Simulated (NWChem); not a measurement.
System: C$_{4}$H$_{4}$N$_{2}$; SMILES N#CC=C=CN

NWChem printed, in part:

```
             Northwest Computational Chemistry Package (NWChem) 7.3.0
             --------------------------------------------------------

                             Geometry "geometry" -> ""
                             -------------------------

 Output coordinates in angstroms (scale by  1.889725989 to convert to a.u.)

  No.       Tag          Charge          X              Y              Z
 ---- ---------------- ---------- -------------- -------------- --------------
    1 N                    7.0000     0.68555400    -2.91481500     0.09484700
    2 C                    6.0000     0.01943700    -1.97171200    -0.05046200
    3 C                    6.0000    -0.81488800    -0.81849900    -0.24283400
    4 C                    6.0000    -0.44207800     0.39410100     0.11199000
    5 C                    6.0000    -0.10455100     1.61031400     0.47589700
    6 N                    7.0000     0.47586800     2.60172000    -0.32226600
    7 H                    1.0000    -1.78443800    -1.01052700    -0.70720800
    8 H                    1.0000    -0.35072300     1.93764900     1.48589700
    9 H                    1.0000     0.90429500     2.25509900    -1.17337200
   10 H                    1.0000     1.10897500     3.21046100     0.18378300

 Effective nuclear repulsion energy (a.u.)     177.4731355721

                                 NWChem DFT Module
                                 -----------------

 Summary of "ao basis" -> "ao basis" (spherical)
 ------------------------------------------------------------------------------
       Tag                 Description            Shells   Functions and Types
 ---------------- ------------------------------  ------  ---------------------
 N                           6-31g*                  6       14   3s2p1d
 C                           6-31g*                  6       14   3s2p1d
 H                           6-31g*                  2        2   2s

 in cosmo_initialize ...
 calling solv_data for solv:h2o

 solvent parameters
 solvname_short: h2o
 solvname_long:  water
 dielec:       78.4000
 dielecinf:     1.7769
 aqueous SMD model solvent descriptors
 dielec:       78.4000
 sola:          0.8200

          ---------------
          -cosmo- solvent
          ---------------
 Cosmo: York-Karplus, doi: 10.1021/jp992097l
 dielectric constant -eps-     =  78.40
 screen = (eps-1)/(eps    )    =   0.98724
 surface charge correction     = lagrangian

   van der Waals surface
 --------------------------

 ---------- ATOMIC COORDINATES (A.U.) ------------ VDWR(ANG.) --
     1    1.29550921   -5.50820166    0.17923484     1.890
     2    0.03673060   -3.72599541   -0.09535935     1.850
     3   -1.53991503   -1.54673883   -0.45888972     1.850
     4   -0.83540629    0.74474290    0.21163041     1.850
     5   -0.19757274    3.04305222    0.89931493     1.850
     6    0.89926013    4.91653790   -0.60899444     1.890
     7   -3.37209886   -1.90961913   -1.33642934     1.200
     8   -0.66277037    3.66162567    2.80793818     1.200
     9    1.70886976    4.26151919   -2.21735156     1.200
    10    2.09565888    6.06689159    0.34729951     1.200
 number of segments per atom =        128
 number of   points per atom =        128
 atom (   nspa,  nppa )
 ----------------------
    1 (     90,     0 )       0
    2 (     51,     0 )       0
    3 (     45,     0 )       0
    4 (     57,     0 )       0
    5 (     43,     0 )       0
    6 (     78,     0 )       0
    7 (     55,     0 )       0
    8 (     54,     0 )       0
    9 (     45,     0 )       0
   10 (     45,     0 )       0
 number of -cosmo- surface points =      563
 molecular surface =    127.150 angstrom**2
 molecular volume  =    101.199 angstrom**3
 -lineq- algorithm             =   0
 -bem- low  level              =   3
 -bem- from -octahedral-
 gaussian surface charge width =   4.50000
 degree of switching           =   1.00000
 switching function tolerance  =   0.00010
 atomic radii =
 --------------
    1  7.000  1.890
    2  6.000  1.850
    3  6.000  1.850
    4  6.000  1.850
    5  6.000  1.850
    6  7.000  1.890
    7  1.000  1.200
    8  1.000  1.200
    9  1.000  1.200
   10  1.000  1.200
 ...... end of -cosmo- initialization ......

 nat:                    10
 ixmem:                  5529
 calling mnsol_interface()
 G(SMD-CDS) energy (kcal/mol)  =     5.183
 SMD-CDS SASA (angstrom**2)    =   149.719

            General Information
            -------------------
          SCF calculation type: DFT
          Wavefunction type:  closed shell.
          No. of atoms     :    10
          No. of electrons :    42
           Alpha electrons :    21
            Beta electrons :    21
          Charge           :     0
          Spin multiplicity:     1
          Use of symmetry is: off; symmetry adaption is: off
          Maximum number of iterations: 150
          AO basis - number of functions:    92
                     number of shells:    44
          Convergence on energy requested:  1.00D-06
          Convergence on density requested:  1.00D-05
          Convergence on gradient requested:  5.00D-04

              XC Information
              --------------
                         B3LYP Method XC Potential
                     Hartree-Fock (Exact) Exchange  0.200
                        Slater Exchange Functional  0.800 local
                    Becke 1988 Exchange Functional  0.720 non-local
              Lee-Yang-Parr Correlation Functional  0.810
                  VWN I RPA Correlation Functional  0.190 local

             Grid Information
             ----------------
          Grid used for XC integration:  medium
          Radial quadrature: Mura-Knowles
          Angular quadrature: Lebedev.
          Tag              B.-S. Rad. Rad. Pts. Rad. Cut. Ang. Pts.
          ---              ---------- --------- --------- ---------
          N                   0.65       49          13.0       434
          C                   0.70       49          12.0       434
          H                   0.35       45          13.0       434
          Grid pruning is: on
          Number of quadrature shells:   474
          Spatial weights used:  Erf1

      Superposition of Atomic Density Guess
      -------------------------------------

 Sum of atomic energies:        -261.22142324

      Non-variational initial energy
      ------------------------------

 Total energy =    -264.471450
 1-e energy   =    -703.021102
 2-e energy   =     261.076515
 HOMO         =      -0.226634
 LUMO         =      -0.032028

   convergence    iter        energy       DeltaE   RMS-Dens  Diis-err
 ---------------- ----- ----------------- --------- --------- ---------
     COSMO gas phase
 d= 0,ls=0.0,diis     1   -264.1199465444 -4.42D+02  1.98D-02  9.24D-01
 d= 0,ls=0.0,diis     2   -263.8221232832  2.98D-01  1.41D-02  3.44D+00
 d= 0,ls=0.0,diis     3   -264.2275901968 -4.05D-01  2.96D-03  1.29D-01
 d= 0,ls=0.0,diis     4   -264.2394406416 -1.19D-02  1.26D-03  2.27D-02
 d= 0,ls=0.0,diis     5   -264.2420113823 -2.57D-03  4.43D-04  1.90D-03
  Resetting Diis
 d= 0,ls=0.0,diis     6   -264.2422362619 -2.25D-04  1.49D-04  2.54D-04
 d= 0,ls=0.0,diis     7   -264.2422676767 -3.14D-05  5.91D-05  1.52D-05
 d= 0,ls=0.0,diis     8   -264.2422652749  2.40D-06  4.09D-05  3.64D-05
 d= 0,ls=0.0,diis     9   -264.2422692384 -3.96D-06  9.05D-06  1.46D-06
 d= 0,ls=0.0,diis    10   -264.2422693919 -1.54D-07  2.69D-06  1.17D-07

   convergence    iter        energy       DeltaE   RMS-Dens  Diis-err
 ---------------- ----- ----------------- --------- --------- ---------
     COSMO solvation phase
 d= 0,ls=0.0,diis     1   -264.2493483678 -7.08D-03  2.78D-03  6.89D-03
 d= 0,ls=0.0,diis     2   -264.2504424747 -1.09D-03  9.64D-04  1.60D-02
 d= 0,ls=0.0,diis     3   -264.2521134609 -1.67D-03  3.98D-04  5.23D-04
 d= 0,ls=0.0,diis     4   -264.2521599028 -4.64D-05  1.36D-04  2.04D-04
 d= 0,ls=0.0,diis     5   -264.2521854125 -2.55D-05  4.17D-05  2.41D-05
 d= 0,ls=0.0,diis     6   -264.2521883902 -2.98D-06  9.63D-06  7.72D-07
 d= 0,ls=0.0,diis     7   -264.2521884779 -8.77D-08  3.26D-06  1.53D-07

         Total DFT energy =     -264.252188477928
      One electron energy =     -706.941566987014
           Coulomb energy =      302.251880998703
    Exchange-Corr. energy =      -36.933550561582
 Nuclear repulsion energy =      177.473135572079

             COSMO energy =       -0.102087500114

 Numeric. integr. density =       42.000000926195

                                COSMO-SMD solvation results
                                ---------------------------

             internal energy in gas <Psi(g)|H|Psi(g)> =      -264.242269391936
         internal energy in solvent <Psi(s)|H|Psi(s)> =      -264.238725003982
                               delta internal energy  =         0.003544387954 (    2.22 kcal/mol)
   total free energy in solvent <Psi(s)|H+V/2|Psi(s)> =      -264.260448458178
 polarization energy contribution <Psi(s)|V/2|Psi(s)> =        -0.021723454196 (  -13.63 kcal/mol)
    total free energy in solvent including G(SMD-CDS) =      -264.252188477928
                       G(SMD-CDS) energy contribution =         0.008259980249 (    5.18 kcal/mol)
     1 M fixed-concentration free energy of solvation =        -0.009919085992 (   -6.22 kcal/mol)

                       DFT Final Molecular Orbital Analysis
                       ------------------------------------

 Vector   19  Occ=2.000000D+00  E=-3.400146D-01
              MO Center=  2.8D-01, -2.4D+00, -1.9D-04, r^2= 1.6D+00
   Bfn.  Coefficient  Atom+Function         Bfn.  Coefficient  Atom+Function
  ----- ------------  ---------------      ----- ------------  ---------------
     3      0.318613   1 N  px               17      0.279809   2 C  px
     4      0.268227   1 N  py               18      0.206475   2 C  py
     7      0.191531   1 N  px                5      0.187954   1 N  pz
     8      0.166289   1 N  py               19      0.160264   2 C  pz
    21      0.140414   2 C  px               22      0.139130   2 C  py

 Vector   20  Occ=2.000000D+00  E=-2.757829D-01
              MO Center= -2.7D-01, -8.0D-01,  8.4D-03, r^2= 3.4D+00
   Bfn.  Coefficient  Atom+Function         Bfn.  Coefficient  Atom+Function
  ----- ------------  ---------------      ----- ------------  ---------------
    33      0.325474   3 C  pz               47      0.309444   4 C  pz
     5     -0.277793   1 N  pz               37      0.231127   3 C  pz
     9     -0.193989   1 N  pz               51      0.184914   4 C  pz
    31     -0.154011   3 C  px                3      0.121120   1 N  px
    35     -0.114446   3 C  px               19     -0.113094   2 C  pz

 Vector   21  Occ=2.000000D+00  E=-2.233059D-01
              MO Center= -9.2D-02,  1.4D+00, -6.7D-02, r^2= 2.8D+00
   Bfn.  Coefficient  Atom+Function         Bfn.  Coefficient  Atom+Function
  ----- ------------  ---------------      ----- ------------  ---------------
    45      0.350185   4 C  px               73     -0.316989   6 N  px
    77     -0.278929   6 N  px               49      0.228915   4 C  px
    74      0.217936   6 N  py               78      0.216496   6 N  py
    59      0.181386   5 C  px               50     -0.166007   4 C  py
    63      0.143661   5 C  px               47      0.132357   4 C  pz

 Vector   22  Occ=0.000000D+00  E=-4.233384D-02
              MO Center= -1.9D-01, -4.7D-01,  6.1D-02, r^2= 4.1D+00
   Bfn.  Coefficient  Atom+Function         Bfn.  Coefficient  Atom+Function
  ----- ------------  ---------------      ----- ------------  ---------------
    47      0.381279   4 C  pz               51      0.363476   4 C  pz
    76      0.352279   6 N  s                37     -0.304708   3 C  pz
     9      0.275230   1 N  pz                5      0.255924   1 N  pz
    88     -0.248754   8 H  s                33     -0.245090   3 C  pz
    49     -0.196299   4 C  px               23     -0.194104   2 C  pz

 Vector   23  Occ=0.000000D+00  E= 1.290204D-02
              MO Center= -1.8D-01, -3.6D-01,  5.2D-02, r^2= 5.2D+00
   Bfn.  Coefficient  Atom+Function         Bfn.  Coefficient  Atom+Function
  ----- ------------  ---------------      ----- ------------  ---------------
    86      0.499434   7 H  s                63     -0.415469   5 C  px
    59     -0.320845   5 C  px               49      0.301320   4 C  px
     7     -0.257987   1 N  px               17      0.244189   2 C  px
    45      0.242013   4 C  px               21      0.239963   2 C  px
     3     -0.222906   1 N  px                8     -0.175605   1 N  py

 Vector   24  Occ=0.000000D+00  E= 4.942055D-02
              MO Center=  4.8D-02, -8.3D-01,  9.7D-02, r^2= 4.6D+00
   Bfn.  Coefficient  Atom+Function         Bfn.  Coefficient  Atom+Function
  ----- ------------  ---------------      ----- ------------  ---------------
    36      0.556114   3 C  py               50      0.556156   4 C  py
    20      0.444012   2 C  s                22      0.444623   2 C  py
    48     -0.387596   4 C  s                63      0.381343   5 C  px
    18      0.296872   2 C  py                7     -0.278758   1 N  px
    59      0.257113   5 C  px                8     -0.249585   1 N  py

     Multipole analysis of the density
     ---------------------------------

     L   x y z        total         alpha         beta         nuclear
     -   - - -        -----         -----         ----         -------
     0   0 0 0     -0.000000    -21.000000    -21.000000     42.000000

     1   1 0 0     -0.198260     -0.057162     -0.057162     -0.083936
     1   0 1 0      2.448250      1.709557      1.709557     -0.970864
     1   0 0 1     -0.054697      0.005993      0.005993     -0.066683

     2   2 0 0    -24.104739    -39.646962    -39.646962     55.189184
     2   1 1 0      8.675016     -1.230480     -1.230480     11.135975
     2   1 0 1     -0.542689     -0.005408     -0.005408     -0.531872
     2   0 2 0    -32.281109   -321.216449   -321.216449    610.151789
     2   0 1 1      2.717399      0.669813      0.669813      1.377772
     2   0 0 2    -23.390556    -23.679372    -23.679372     23.968188
```

Level: B3LYP/6-31G* (spherical d), SMD on the gas-phase geometry. Structure relaxed at the B3LYP/6-31G* (spherical d) level. Solvent: water.

Problem. Which NWChem input produces such a log?

Solution. This is not unique; one that fits is the input that was run:
```
start job
memory heap 200 mb stack 900 mb global 1100 mb
geometry units angstroms noautosym nocenter noautoz
  N      0.685554    -2.914815     0.094847
  C      0.019437    -1.971712    -0.050462
  C     -0.814888    -0.818499    -0.242834
  C     -0.442078     0.394101     0.111990
  C     -0.104551     1.610314     0.475897
  N      0.475868     2.601720    -0.322266
  H     -1.784438    -1.010527    -0.707208
  H     -0.350723     1.937649     1.485897
  H      0.904295     2.255099    -1.173372
  H      1.108975     3.210461     0.183783
end
basis spherical
  * library 6-31g*
end
dft
  xc b3lyp
  iterations 150
end
cosmo
  do_cosmo_smd true
  solvent water
end
task dft energy
```
